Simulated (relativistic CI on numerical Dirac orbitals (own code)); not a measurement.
Es16+: computed level list

Calculated at this level of theory: Dirac-Coulomb-Breit CI, orbitals from a KLI potential per configuration, a model potential for QED, unscaled Slater integrals (own radial code, finite nucleus).

Configuration list (outside the closed core [Xe] 4f14 5d10): 5f3.6s2, 5f2.6s2.6p, 5f3.6s.6p, 5f5, 5f4.6s, 5f2.6s.6p2, 5f.6s2.6p.6d, 5f2.6s2.5g, 5f2.6s2.6d, 5f.6s2.6p.7s, 5f2.6s2.7s, 5f.6s2.6p2, 6s2.6p3, 5f.6s.6p3, 6s2.5g.6p2, 6s2.6p2.6d, 6s2.6p2.7s. Double excitations out of closed p, d and f shells are left out; levels of such configurations are missing from the list, as are those of other unlisted configurations, and high levels can miss mixing partners.

| No. | Configuration | Term | J | E (cm⁻¹) | % | Landé g | Lifetime (s) | jj configuration (%) |
| --- | --- | --- | --- | --- | --- | --- | --- | --- |
| 1 | 5f2.6s2.6p | 4I° | 9/2 | 0.0 | 55 | 0.809 |  | 5f5/2^2 6p1/2 (89) |
| 2 | 5f2.6s2.6p | 4G° | 5/2 | 6571.4 | 25 | 0.794 | 2.39e+04 | 5f5/2^2 6p1/2 (47) |
| 3 | 5f3.6s2 | 4I° | 9/2 | 13113.0 | 63 | 0.808 |  | 5f5/2^3 (79) |
| 4 | 5f2.6s2.6p | 2D° | 3/2 | 13715.4 | 29 | 0.799 | 4.54e+02 | 5f5/2^2 6p1/2 (61) |
| 5 | 5f2.6s2.6p | 2G° | 7/2 | 16274.0 | 38 | 0.849 | 4.92e-01 | 5f5/2^2 6p1/2 (95) |
| 6 | 5f2.6s2.6p | 4G° | 5/2 | 23653.6 | 39 | 0.777 | 8.83e-02 | 5f5/2 6p1/2^2 (36) |
| 7 | 5f2.6s2.6p | 4I° | 11/2 | 24285.3 | 33 | 0.996 | 3.06e-03 | 5f5/2 5f7/2 6p1/2 (63) |
| 8 | 5f2.6s2.6p | 2G° | 9/2 | 28542.3 | 24 | 1.027 | 1.32e-02 | 5f5/2 5f7/2 6p1/2 (92) |
| 9 | 5f2.6s2.6p | 4G° | 7/2 | 28767.4 | 26 | 1.052 | 3.21e-02 | 5f5/2 5f7/2 6p1/2 (83) |
| 10 | 5f3.6s2 | 4I° | 11/2 | 31491.1 | 62 | 0.980 | 4.92e-03 | 5f5/2^2 5f7/2 (62) |
| 11 | 5f2.6s2.6p | 4F° | 5/2 | 33033.4 | 24 | 1.118 | 8.98e-03 | 5f5/2 5f7/2 6p1/2 (69) |
| 12 | 5f2.6s2.6p | 4G° | 9/2 | 33329.0 | 19 | 1.021 |  | 5f5/2 5f7/2 6p1/2 (55) |
| 13 | 5f2.6s2.6p | 4G° | 7/2 | 33727.0 | 21 | 1.057 | 3.63e-03 | 5f5/2 5f7/2 6p1/2 (53) |
| 14 | 5f3.6s2 | 4S° | 3/2 | 34662.9 | 28 | 1.395 |  | 5f5/2 5f7/2 6p1/2 (41) |
| 15 | 5f3.6s2 | 4I° | 13/2 | 39732.6 | 61 | 1.061 |  | 5f5/2^2 5f7/2 (50) |
| 16 | 5f3.6s2 | 4F° | 3/2 | 42259.9 | 65 | 0.614 |  | 5f5/2^2 5f7/2 (44) |
| 17 | 5f2.6s2.6p | 4G° | 11/2 | 42784.6 | 37 | 1.151 | 2.93e-02 | 5f5/2 5f7/2 6p1/2 (41) |
| 18 | 5f3.6s2 | 4F° | 5/2 | 46517.7 | 38 | 0.935 |  | 5f5/2^3 (49) |
| 19 | 5f2.6s2.6p | 2I° | 13/2 | 46651.0 | 31 | 1.101 |  | 5f5/2 5f7/2 6p1/2 (46) |
| 20 | 5f3.6s2 | 2G° | 7/2 | 48254.7 | 27 | 1.087 |  | 5f5/2^2 5f7/2 (51) |
| 21 | 5f3.6s2 | 2G° | 9/2 | 48375.3 | 28 | 1.053 |  | 5f5/2^2 5f7/2 (42) |
| 22 | 5f2.6s2.6p | 4D° | 1/2 | 48583.6 | 49 | 0.625 | 6.66e-02 | 5f5/2^2 6p1/2 (77) |
| 23 | 5f3.6s2 | 4I° | 15/2 | 51289.1 | 64 | 1.143 | 3.29e-02 | 5f5/2^2 5f7/2 (44) |
| 24 | 5f2.6s2.6p | 2D° | 5/2 | 51334.3 | 21 | 1.088 | 3.01e-03 | 5f5/2 5f7/2 6p1/2 (59) |
| 25 | 5f3.6s2 | 4G° | 5/2 | 51817.2 | 49 | 0.791 | 1.89e-02 | 5f5/2^2 5f7/2 (64) |
| 26 | 5f2.6s2.6p | 4D° | 7/2 | 52406.8 | 26 | 1.207 | 5.63e-03 | 5f5/2 5f7/2 6p1/2 (27) |
| 27 | 5f2.6s2.6p | 4D° | 3/2 | 53305.7 | 42 | 1.156 | 9.86e-03 | 5f5/2 5f7/2 6p1/2 (77) |
| 28 | 5f3.6s2 | 2K° | 13/2 | 54192.6 | 37 | 1.019 | 3.19e-03 | 5f5/2 5f7/2^2 (45) |
| 29 | 5f3.6s2 | 2H° | 9/2 | 55550.5 | 37 | 1.036 | 2.50e-03 | 5f5/2 5f7/2^2 (47) |
| 30 | 5f2.6s2.6p | 4P° | 1/2 | 56080.8 | 40 | 1.580 | 1.47e-02 | 5f5/2 5f7/2 6p1/2 (90) |
| 31 | 5f3.6s2 | 4G° | 7/2 | 58100.1 | 65 | 1.032 | 6.28e-03 | 5f5/2^2 5f7/2 (74) |
| 32 | 5f2.6s2.6p | 2H° | 11/2 | 59856.0 | 29 | 1.049 | 6.17e-03 | 5f7/2^2 6p1/2 (49) |
| 33 | 5f3.6s2 | 4S° | 3/2 | 60477.0 | 37 | 1.348 | 3.15e-03 | 5f5/2 5f7/2^2 (59) |
| 34 | 5f2.6s2.6p | 2F° | 7/2 | 62099.8 | 24 | 1.148 | 3.12e-03 | 5f7/2^2 6p1/2 (66) |
| 35 | 5f3.6s2 | 2P° | 1/2 | 63533.9 | 54 | 0.624 | 4.78e-03 | 5f5/2^2 5f7/2 (74) |
| 36 | 5f3.6s2 | 2D° | 5/2 | 65366.0 | 37 | 1.062 | 3.55e-03 | 5f5/2 5f7/2^2 (42) |
| 37 | 5f3.6s2 | 4G° | 9/2 | 65659.4 | 43 | 1.190 | 4.30e-03 | 5f5/2 5f7/2^2 (47) |
| 38 | 5f3.6s2 | 4D° | 3/2 | 65971.0 | 37 | 1.053 | 5.74e-03 | 5f5/2^2 5f7/2 (52) |
| 39 | 5f3.6s2 | 2H° | 11/2 | 67473.0 | 62 | 1.119 | 3.10e-03 | 5f5/2 5f7/2^2 (74) |
| 40 | 5f3.6s2 | 2G° | 7/2 | 68826.3 | 50 | 1.014 | 2.88e-03 | 5f5/2 5f7/2^2 (88) |
| 41 | 5f3.6s2 | 2L° | 15/2 | 69475.9 | 51 | 1.039 | 5.77e-03 | 5f5/2^2 5f7/2 (52) |
| 42 | 5f3.6s2 | 4G° | 9/2 | 72027.9 | 40 | 1.144 | 3.06e-03 | 5f5/2 5f7/2^2 (61) |
| 43 | 5f3.6s2 | 2K° | 13/2 | 73095.5 | 43 | 0.977 | 3.94e-03 | 5f5/2 5f7/2^2 (38) |
| 44 | 5f3.6s2 | 4D° | 5/2 | 77239.9 | 49 | 1.255 | 3.78e-03 | 5f5/2^2 5f7/2 (45) |
| 45 | 5f3.6s2 | 4G° | 11/2 | 77968.7 | 47 | 1.164 | 7.41e-03 | 5f5/2 5f7/2^2 (43) |
| 46 | 5f2.6s2.6p | 4S° | 3/2 | 81938.5 | 19 | 1.508 | 2.74e-03 | 5f5/2 5f7/2 6p1/2 (35) |
| 47 | 5f3.6s2 | 4D° | 1/2 | 82789.0 | 61 | 0.240 | 4.61e-03 | 5f5/2 5f7/2^2 (73) |
| 48 | 5f3.6s2 | 2H° | 9/2 | 83528.6 | 58 | 1.013 | 2.42e-03 | 5f5/2 5f7/2^2 (49) |
| 49 | 5f3.6s2 | 2I° | 11/2 | 85538.7 | 56 | 1.002 | 2.01e-03 | 5f5/2 5f7/2^2 (46) |
| 50 | 5f3.6s2 | 2D° | 5/2 | 88670.8 | 24 | 1.104 | 1.12e-03 | 5f5/2 5f7/2^2 (45) |
| 51 | 5f3.6s2 | 4D° | 3/2 | 88907.4 | 23 | 1.208 | 2.73e-03 | 5f7/2^2 6p1/2 (43) |
| 52 | 5f3.6s2 | 4D° | 7/2 | 89502.6 | 86 | 1.391 | 3.27e-03 | 5f5/2 5f7/2^2 (65) |
| 53 | 5f3.6s2 | 2L° | 17/2 | 89583.2 | 100 | 1.057 | 1.04e-02 | 5f5/2 5f7/2^2 (100) |
| 54 | 5f3.6s2 | 2D° | 3/2 | 89675.4 | 46 | 1.071 | 1.65e-03 | 5f5/2 5f7/2^2 (55) |
| 55 | 5f3.6s2 | 2K° | 15/2 | 89679.7 | 49 | 1.021 | 2.75e-03 | 5f7/2^3 (58) |
| 56 | 5f3.6s2 | 2I° | 13/2 | 91622.1 | 78 | 1.069 | 1.36e-03 | 5f5/2 5f7/2^2 (71) |
| 57 | 5f3.6s2 | 2G° | 9/2 | 92157.2 | 43 | 1.058 | 1.60e-03 | 5f7/2^3 (70) |
| 58 | 5f3.6s2 | 2F° | 5/2 | 98761.2 | 26 | 1.102 | 1.77e-03 | 5f5/2 5f7/2^2 (65) |
| 59 | 5f3.6s2 | 2D° | 3/2 | 101420.4 | 51 | 1.059 | 1.33e-03 | 5f7/2^3 (75) |
| 60 | 5f3.6s2 | 2H° | 11/2 | 103362.5 | 65 | 1.088 | 1.68e-03 | 5f7/2^3 (74) |
| 61 | 5f3.6s2 | 2F° | 7/2 | 109155.0 | 84 | 1.138 | 2.22e-03 | 5f5/2 5f7/2^2 (56) |
| 62 | 5f3.6s2 | 2D° | 5/2 | 113932.2 | 54 | 1.098 | 1.25e-03 | 5f7/2^3 (67) |
| 63 | 5f3.6s2 | 2G° | 9/2 | 114254.1 | 87 | 1.093 | 1.96e-03 | 5f5/2 5f7/2^2 (76) |
| 64 | 5f3.6s2 | 2G° | 7/2 | 115801.5 | 83 | 0.929 | 1.48e-03 | 5f5/2^2 5f7/2 (44) |
| 65 | 5f2.6s2.6p | 2P° | 1/2 | 124232.4 | 78 | 0.655 | 5.98e-04 | 5f7/2^2 6p1/2 (81) |
| 66 | 5f3.6s2 | 2F° | 7/2 | 150160.6 | 85 | 1.124 | 8.61e-04 | 5f7/2^3 (51) |
| 67 | 5f3.6s2 | 2F° | 5/2 | 152402.7 | 97 | 0.861 | 1.17e-03 | 5f5/2 5f7/2^2 (80) |
| 68 | 5f3.6s.6p | 6K | 9/2 | 202539.6 | 57 | 0.653 | 2.35e-09 | 5f5/2^3 6s 6p1/2 (83) |
| 69 | 5f3.6s.6p | 6G | 3/2 | 217650.4 | 29 | 0.402 | 1.03e-09 | 5f5/2^3 6s 6p1/2 (60) |
| 70 | 5f3.6s.6p | 6K | 11/2 | 217707.1 | 55 | 0.906 | 1.00e-09 | 5f5/2^2 5f7/2 6s 6p1/2 (64) |

Energies count from the lowest computed level; ° marks odd parity; lifetimes are radiative, by E1, M1, E2, M2, E3 decay to levels of this space only; some are left blank where a channel outside the calculation adds to the decay or the decay crosses a small, uncertain gap. Filled j subshells are mostly left out of the jj labels.

The mean weight of the leading LS term, summed over parents, in these 70 levels is 47 %, and that of the leading jj configuration (from the same eigenvectors) 60 %, so jj coupling describes them better and the LS labels are nominal.

At this charge transitions that keep the count of f electrons are usually good to a few per cent. Terms inside the open d or f shell come out 10 to 20 % too wide with unscaled integrals. Levels that differ in their count of f electrons can be misplaced by several ten thousand cm⁻¹, since the correlation energy of f electrons is missing or only estimated; rates across such gaps can be off by orders of magnitude. The computed lowest level isn't the tabulated ground level, which NIST ASD gives as 5f3 °; for such ions that label comes from theory and may be the wrong one.

LS names give the leading component of a level, which can be under half, so a name can repeat, a term be missing and a line seem to break the LS rules.

The run behind this took 3.6 s (wall time) on one thread of Arm Neoverse N1. The host was shared, so the time is rough.
